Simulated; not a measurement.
`[SiH3][CH2][AlH][GaH2]` + HCl → `[SiH3][CH2][AlH][Cl]` + `[GaH3]` at 500 K and 1 bar (cleavage of the Al–Ga bond).

Isolated molecules relaxed with PBE0-D4/def2-TZVP; ΔE leaves out vibrations. CCSD(T)/CBS adds triple-zeta CCSD(T) − MP2 to the extrapolated MP2 energy (def2 sets, frozen cores). This one scheme is used for every species. For Ga outer-core shells are correlated without core-valence functions, which leaves a few kJ/mol of doubt a bond. Scalar relativity is left out up to krypton. One conformer a species, not always the lowest.

```tsv
species	CCSD(T)/CBS energy (Eh)	H − E (kJ/mol)	S (J/(mol·K))
`[SiH3][CH2][AlH][GaH2]`	-2497.87725	244.1	460.0
HCl	-460.38127	32.5	201.9
`[SiH3][CH2][AlH][Cl]`	-1032.60790	204.5	431.0
`[GaH3]`	-1925.70545	69.3	243.1
```

H − E and S are ideal-gas, rigid-rotor, harmonic terms from PBE0-D4/def2-TZVP, for one conformer and one mirror image of each species. 1 Eh = 2625.50 kJ/mol, R = 8.31446 J/(mol·K).

By hand: ΔE, ΔH, ΔS and ΔG.

ΔE = (-1032.60790) + (-1925.70545) − (-2497.87725) − (-460.38127) = -0.05483 Eh = -144.0 kJ/mol. Δ(H − E) = 204.5 + 69.3 − 244.1 − 32.5 = -2.8, so ΔH = -146.8 kJ/mol. ΔS = 431.0 + 243.1 − 460.0 − 201.9 = 12.2 J/(mol·K). ΔG = -146.8 − 500 × (12.2)/1000 = -152.9 kJ/mol.

By hand: the equilibrium constant, and the temperature at which ΔG would vanish if ΔH and ΔS stayed fixed.

log₁₀ K = −ΔG/(RT ln 10) = 16.0. ΔH and −TΔS have one sign here, so there is no such temperature.

The number of gas molecules stays the same, so ΔS is small and ΔH decides. A doubt of 5 kJ/mol in ΔE shifts log₁₀ K by 0.5 here. Other conformers and mirror images would add mixing entropy, several J/(mol·K) or more a flexible species. Modes under 60 cm⁻¹, often nearly free rotors, make the harmonic entropy too high. These are equilibria of isolated gas molecules and say nothing of rates. Largest T1 diagnostic: 0.013 (customary marks: 0.02 for closed shells, 0.045 for open ones).

ΔS is within the doubt of such terms, so its sign, and with it that verdict, could turn.

Wall times of runs on species here (2 to 12 atoms): PBE0-D4/def2-TZVP relaxation (4 runs), 0.65 s to 1.9 min each; PBE0-D4/def2-TZVP vibrational analysis (4 runs), 1.5 s to 5.2 min each. They ran on 2 to 4 threads of Intel Xeon 6975P-C or Intel Xeon Platinum 8259CL (where recorded). Some hosts were shared with other jobs. The program was a development build.
